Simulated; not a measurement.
Sc12+, configuration [He] 2s2 2p5. Method: Dirac Kohn-Sham, PBE, spin-unpolarised, spherical densities, point nucleus; open shells fill j = l - 1/2 first; computed with a radial shooting solver on a logarithmic mesh with Libxc functionals.

Unscreened Slater integrals over Kohn-Sham orbitals (cm^-1). Large and small components are both included. Empty in this configuration: 3s1/2.

integral,value
"F0(2p3/2,2p3/2)",679650
"F2(2p3/2,2p3/2)",320950
"F0(2p3/2,2p1/2)",682430
"G2(2p3/2,2p1/2)",320860
"F0(2p3/2,2s1/2)",629770
"G1(2p3/2,2s1/2)",365140
"F0(2p3/2,1s1/2)",932620
"G1(2p3/2,1s1/2)",153200
"F0(2p3/2,3s1/2)",304650
"G1(2p3/2,3s1/2)",30935
"F0(2p1/2,2p1/2)",685260
"F0(2p1/2,2s1/2)",631850
"G1(2p1/2,2s1/2)",364500
"F0(2p1/2,1s1/2)",941650
"G1(2p1/2,1s1/2)",155090
"F0(2p1/2,3s1/2)",305020
"G1(2p1/2,3s1/2)",30984
"F0(2s1/2,2s1/2)",597320
"F0(2s1/2,1s1/2)",840040
"G0(2s1/2,1s1/2)",77141
"F0(2s1/2,3s1/2)",299070
"G0(2s1/2,3s1/2)",24598
"F0(1s1/2,1s1/2)",2830900
"F0(1s1/2,3s1/2)",346180
"G0(1s1/2,3s1/2)",15799
"F0(3s1/2,3s1/2)",232500

Timing: the calculation behind this took 0.05 s on one thread of Arm Neoverse V2. The host was shared with other jobs.
